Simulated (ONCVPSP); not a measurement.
# Pa: one change to an ONCV potential, before and after

```
Element                 : Pa (Z = 91)
Generator               : ONCVPSP 4.0.1
Type                    : optimised norm-conserving Vanderbilt (ONCV)
Functional              : LDA (Perdew-Zunger)
Relativity              : scalar-relativistic
Frozen core             : [Xe] 4f14 5d10
Valence charge          : 13
Reference configuration : 5f2 6s2 6p6 6d1 7s2
Partial waves           : 6s+7s: rc 2.25 bohr, ncon 4, nbas 7, qcut 5.2 1/bohr, 3 projectors, debl 2.8 Ha; 6p: rc 2.75 bohr, ncon 3, nbas 8, qcut 5.5 1/bohr, 3 projectors, debl 2.8 Ha; 6d: rc 3.00 bohr, ncon 3, nbas 7, qcut 3.5 1/bohr, 2 projectors, debl 0.5 Ha; 5f: rc 2.00 bohr, ncon 5, nbas 9, qcut 9.9 1/bohr, 2 projectors, debl 3.3 Ha
Local potential         : polynomial inside 1.85 bohr (lpopt 5, dvloc0 2 Ha)
Core correction         : none
```

Change: f: qcut 13.9.

Cutoffs: the cutoffs (Ha) at which the residual kinetic energy of the hardest occupied pseudo-wave falls to 1 and 0.1 mHa per electron; they do not see the model core or the augmentation charge, which bear on the density cutoff. Errors are all-electron minus pseudo energies relative to the spin-unpolarised reference configuration.

What does the change do?

The potential gets harder (35 Ha and 39 Ha → 68 Ha and 75 Ha); of the 3 tests that both files solve, the error grows in 1 and shrinks in 0 by more than 15 % and 0.3 meV (median size 4.4 → 6.6 meV); neither file shows a bound ghost. The waves are optimised to have the least kinetic energy above qcut, so the cutoff follows it (qcut²/2 in Ha).

```csv
quantity,base,changed
"cutoff, loose",35 Ha,68 Ha
"cutoff, tight",39 Ha,75 Ha
loose cutoff by channel,"s 10 Ha, p 7.6 Ha, d 4.3 Ha, f 35 Ha","s 10 Ha, p 7.6 Ha, d 4.3 Ha, f 68 Ha"
bound ghosts,none,none
GHOST(+) flags under 300 eV,s at 219.6 eV,s at 219.6 eV
tests with a reliable result,3 of 4,3 of 4
"error for 5f2 6s2 6p6 6d1 7s1, meV [ΔE 6.81 eV]",-3.5,-3.3
"error for 5f2 6s2 6p6 6d1 7s0, meV [ΔE 18.92 eV]",-9.3,-8.3
"error for 5f2 6s2 6p6 6d0 7s2, meV [ΔE 5.55 eV]",-4.4,-6.6
s: phases at 2.29 bohr within 0.05 rad from the reference energy up to (Ha; the scan ends near 5),to the end of the scan,to the end of the scan
p: phases at 2.79 bohr within 0.05 rad from the reference energy up to (Ha; the scan ends near 5),to the end of the scan,to the end of the scan
d: phases at 3.05 bohr within 0.05 rad from the reference energy up to (Ha; the scan ends near 5),1.5,1.5
f: phases at 2.03 bohr within 0.05 rad from the reference energy up to (Ha; the scan ends near 5),to the end of the scan,to the end of the scan
```

Two timed runs behind this took 6.3 s of wall time each, on one thread (processor not recorded).
